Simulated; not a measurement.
Values are calculated unless marked as measured or tabulated.
Species: Rg. Configuration: [Rn] 5f14 6d9.5 7s1 7p0.5 (fractional occupations, a model configuration). Level of theory: Dirac Kohn-Sham, PBE, spin-unpolarised, spherical densities, point nucleus; open shells fill j = l - 1/2 first (a radial shooting solver on a logarithmic mesh with Libxc functionals).

Unscreened Slater integrals over Kohn-Sham orbitals (eV). Large and small components are both included. Empty in this configuration: 7p3/2.

| integral | value |
|---|---|
| F0(7p1/2,7p1/2) | 7.1866 |
| F0(7p1/2,6d5/2) | 8.7356 |
| G3(7p1/2,6d5/2) | 1.9519 |
| F0(7p1/2,6d3/2) | 8.8836 |
| G1(7p1/2,6d3/2) | 2.3916 |
| F0(7p1/2,7s1/2) | 8.1736 |
| G1(7p1/2,7s1/2) | 5.0524 |
| F0(7p1/2,7p3/2) | 5.5156 |
| G2(7p1/2,7p3/2) | 2.2628 |
| F0(6d5/2,6d5/2) | 12.967 |
| F2(6d5/2,6d5/2) | 6.7186 |
| F4(6d5/2,6d5/2) | 4.4367 |
| F0(6d5/2,6d3/2) | 13.537 |
| F2(6d5/2,6d3/2) | 7.0157 |
| G2(6d5/2,6d3/2) | 6.9727 |
| G4(6d5/2,6d3/2) | 4.6221 |
| F0(6d5/2,7s1/2) | 10.867 |
| G2(6d5/2,7s1/2) | 4.1539 |
| F0(6d5/2,7p3/2) | 6.0663 |
| F2(6d5/2,7p3/2) | 1.6170 |
| G1(6d5/2,7p3/2) | 0.81922 |
| G3(6d5/2,7p3/2) | 0.58869 |
| F0(6d3/2,6d3/2) | 14.190 |
| F2(6d3/2,6d3/2) | 7.4274 |
| F0(6d3/2,7s1/2) | 11.160 |
| G2(6d3/2,7s1/2) | 3.7041 |
| F0(6d3/2,7p3/2) | 6.1120 |
| F2(6d3/2,7p3/2) | 1.4578 |
| G1(6d3/2,7p3/2) | 0.57241 |
| G3(6d3/2,7p3/2) | 0.44149 |
| F0(7s1/2,7s1/2) | 9.7470 |
| F0(7s1/2,7p3/2) | 5.9002 |
| G1(7s1/2,7p3/2) | 1.9426 |
| F0(7p3/2,7p3/2) | 4.6613 |
| F2(7p3/2,7p3/2) | 2.3466 |

The run behind this needed 0.27 s of wall time on one thread (processor not recorded).
